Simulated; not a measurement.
One change: `C[CH2][Ga]([F])[F]` becomes `N#[C][Ga]([F])[F]`.

PBE0-D4/def2-TZVP geometries, multiplicity 1. Each molecule was computed in one conformer, which needn't be the lowest.

Scalar relativity is left out up to krypton.

```tsv
property	`C[CH2][Ga]([F])[F]`
size of the dipole moment (PBE/def2-TZVPP) / D	3.66
HOMO energy (PBE0/def2-TZVPP) / eV	-8.90
LUMO energy (ωB97M-V/def2-TZVPP) / eV	0.97
HOMO–LUMO gap (B3LYP/def2-TZVPP) / eV	7.61
LUMO energy (B3LYP/def2-TZVPP) / eV	-1.11
size of the dipole moment (B3LYP/def2-TZVPP) / D	3.79
```

(1) Give the same properties after the change, and the shifts. (Estimate.)

Answers

(1) The program gave:
```tsv
property	`N#[C][Ga]([F])[F]`	shift
size of the dipole moment (PBE/def2-TZVPP) / D	0.93	-2.73
HOMO energy (PBE0/def2-TZVPP) / eV	-10.84	-1.94
LUMO energy (ωB97M-V/def2-TZVPP) / eV	-0.60	-1.57
HOMO–LUMO gap (B3LYP/def2-TZVPP) / eV	7.77	0.16
LUMO energy (B3LYP/def2-TZVPP) / eV	-2.80	-1.69
size of the dipole moment (B3LYP/def2-TZVPP) / D	0.89	-2.90
```

With PBE0 the HOMO falls by 1.94 eV and the LUMO falls by 1.76 eV, so the gap widens by about 0.18 eV. PBE moves the HOMO by -1.66 eV and ωB97M-V by -2.06 eV. The zero-point energy changes by -149.8 kJ/mol with -15 modes. Dipoles are sizes alone; their direction can turn.

B3LYP here is the variant with VWN-RPA as its local correlation; programs differ in this.

Positive LUMOs are unbound, so they and the gaps depend on the basis.

Wall times of runs on species here (5 to 10 atoms): PBE0-D4/def2-TZVPP single point (2 runs), 2.4 to 3.1 s each on 2 to 4 threads; PBE0-D4/def2-TZVP vibrational analysis (2 runs), 21 s to 2.6 min each on 2 to 4 threads, plus one NVIDIA H100 GPU for one of the runs. They ran on AMD EPYC 7R13 or Arm Neoverse V1. The hosts and some GPUs were shared with other jobs. The program was a development build.
